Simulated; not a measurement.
CH5AlN2 (`C=[N][AlH][NH2]`), relaxed with RKS PBE-D4/def2-SVP from a rough embedded geometry. The force threshold is 0.03 eV/Å; the program also tests the step.

Total charge 0; spin multiplicity 1.

Start:

```xyz
9

C     0.382    1.096    1.295
N     0.452    1.380    0.114
Al   -0.003    0.118   -1.223
N    -0.527   -1.582   -0.823
H     0.041    0.125    1.693
H     0.646    1.855    2.112
H     0.150    0.558   -2.804
H    -1.378   -1.484   -0.180
H     0.237   -2.066   -0.184
```

Q: By how much does the energy fall, and how many steps does the optimiser take? (An estimate is asked.)

A: Computed: 99.59 kJ/mol, in 25 steps, 3 of them rejected.

Q: Which bonds change most? (Estimate.)

A: the program gave: N2–Al3 from 1.894 to 1.774 Å; N4–H9 from 1.107 to 1.022 Å; Al3–H7 from 1.649 to 1.588 Å; N4–H8 from 1.071 to 1.022 Å.

Q: Give the relaxed structure. (Estimate.)

A: the program gave:
```xyz
9

C     0.509    1.458    1.547
N     0.336    0.779    0.505
Al    0.136   -0.154   -0.990
N    -0.781   -1.683   -0.947
H     1.386    1.314    2.235
H    -0.197    2.266    1.879
H     0.773    0.391   -2.339
H    -1.220   -2.100   -0.124
H    -0.943   -2.271   -1.766
```
